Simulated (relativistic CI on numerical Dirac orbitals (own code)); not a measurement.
Calculated at this level of theory: Dirac-Coulomb-Breit CI, orbitals from a KLI potential per configuration, a model potential for QED, unscaled Slater integrals (own radial code, finite nucleus).

The strongest absorption lines from the ground level of an ion, among the configurations computed and to levels below about 664 eV (vacuum wavelength in Å, gf): 18.672 (1.7), 18.695 (1.8), 18.705 (0.32), 18.752 (0.18), 18.821 (0.23), 18.908 (0.094), 18.921 (0.085), 29.345 (2.4).

Q: Which ion is it?
A. Cm³⁷⁺
B. Fm⁴¹⁺
C. Fm³⁹⁺
D. Fm⁴³⁺

A: B. Fm⁴¹⁺ has 59 electrons and the ground level 4s2 4p6 4d10 4f13 2F°_7/2; the strongest line goes to 4s2 4p6 4d9 4f14 2D_5/2. The pattern of lines fixes the number of electrons, and along that sequence the line energies rise steadily with the charge (about as its square where n changes within one kind of shell, about linearly where n is kept but much faster in heavy ions where fine structure, which grows about as Z⁴, sets the gap, and irregularly where shells cross), which fixes Z. Configurations outside the model, such as inner-shell arrays, can give stronger lines. At this charge energies of transitions that change n are usually good to better than 1 %, and those within a shell (Δn = 0) to a few per cent.

LS names give the leading component of a level, which can be under half, so a name can repeat, a term be missing and a line seem to break the LS rules.

Time and hardware: the run behind this took 3.1 s of wall time on one thread (processor not recorded).
